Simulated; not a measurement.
One change: `C[Se][SiH2]O` becomes `C[Se][SiH2][Se]C`.

PBE0-D4/def2-TZVP geometries, multiplicity 1. Each molecule was computed in one conformer, which needn't be the lowest.

Scalar relativity is left out up to krypton.

```tsv
property	`C[Se][SiH2]O`
HOMO–LUMO gap (PBE/def2-TZVPP) / eV	4.65
size of the dipole moment (ωB97M-V/def2-TZVPP) / D	2.35
HOMO–LUMO gap (PBE0/def2-TZVPP) / eV	6.65
LUMO energy (PBE0/def2-TZVPP) / eV	0.00
HOMO–LUMO gap (B3LYP/def2-TZVPP) / eV	6.16
HOMO–LUMO gap (ωB97M-V/def2-TZVPP) / eV	10.51
```

(1) Give the same properties after the change, and the shifts. (An estimate is asked.)

## Answers

(1) The program gave:
```json
{"property": "HOMO–LUMO gap (PBE/def2-TZVPP) / eV", "`C[Se][SiH2][Se]C`": "4.40", "shift": "-0.25"}
{"property": "size of the dipole moment (ωB97M-V/def2-TZVPP) / D", "`C[Se][SiH2][Se]C`": "2.07", "shift": "-0.28"}
{"property": "HOMO–LUMO gap (PBE0/def2-TZVPP) / eV", "`C[Se][SiH2][Se]C`": "6.37", "shift": "-0.28"}
{"property": "LUMO energy (PBE0/def2-TZVPP) / eV", "`C[Se][SiH2][Se]C`": "-0.24", "shift": "-0.24"}
{"property": "HOMO–LUMO gap (B3LYP/def2-TZVPP) / eV", "`C[Se][SiH2][Se]C`": "5.93", "shift": "-0.23"}
{"property": "HOMO–LUMO gap (ωB97M-V/def2-TZVPP) / eV", "`C[Se][SiH2][Se]C`": "10.24", "shift": "-0.27"}
```

With PBE0 the HOMO rises by 0.06 eV and the LUMO falls by 0.24 eV, so the gap narrows by about 0.30 eV. PBE moves the HOMO by 0.05 eV and ωB97M-V by 0.08 eV. Dipoles are sizes alone; their direction can turn.

B3LYP here is the variant with VWN-RPA as its local correlation; programs differ in this.

Spin–orbit coupling is left out; it splits and shifts lone-pair levels of the heavy atoms by tenths of an eV.

Positive LUMOs are unbound, so they and the gaps depend on the basis.

Wall-clock times of runs on species here (10 to 13 atoms): PBE0-D4/def2-TZVPP single point (2 runs), 2.5 to 3.9 s each on 2 to 4 threads, plus one NVIDIA H100 GPU for one of the runs; wB97M-V/def2-TZVPP single point (2 runs), 6 to 9.5 s each on 2 to 4 threads, plus one NVIDIA H100 GPU for one of the runs; PBE0-D4/def2-TZVP relaxation (2 runs), 50 to 55 s each on 2 to 4 threads, plus one NVIDIA H100 GPU for one of the runs. They ran on AMD EPYC 7R13 or Arm Neoverse V2. The hosts and some GPUs were shared with other jobs. The program was a development build.
